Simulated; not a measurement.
AlEt2(SiH3) (C₄H₁₃AlSi). Total charge 0; singlet. Geometry PBE-D4/def2-SVP; atoms count from 1.

```xyz
19

Al   -0.140   -0.025    0.094
C    -1.757   -0.139   -1.046
C    -1.603    0.304   -2.509
H    -2.571    0.433   -0.541
H    -2.107   -1.199   -0.994
H    -2.541    0.186   -3.094
H    -1.306    1.371   -2.588
H    -0.819   -0.279   -3.037
C    -0.247   -0.376    2.041
C     1.076   -0.536    2.806
H    -0.903   -1.266    2.191
H    -0.843    0.467    2.471
H     0.923   -0.690    3.896
H     1.664   -1.403    2.437
H     1.730    0.355    2.692
Si    1.997    0.590   -0.994
H     2.355   -0.388   -2.092
H     3.188    0.653   -0.067
H     1.903    1.943   -1.666
```

Estimate the Mulliken populations from the PBE0/def2-TZVP orbitals of the program.


```tsv
atom	charge (e)
Al1	0.49
C2	-0.40
C3	-0.37
H4	0.13
H5	0.12
H6	0.13
H7	0.12
H8	0.13
C9	-0.41
C10	-0.37
H11	0.13
H12	0.12
H13	0.12
H14	0.12
H15	0.13
Si16	-0.14
H17	-0.02
H18	-0.02
H19	-0.02
```
Mulliken values depend strongly on the basis.

And the Mayer bond orders between heavy atoms (over 0.3)?

Al1–C2 0.98 (1.98 Å); Al1–C9 0.98 (1.98 Å); Al1–Si16 0.90 (2.48 Å); C2–C3 1.00 (1.54 Å); C9–C10 1.00 (1.54 Å).
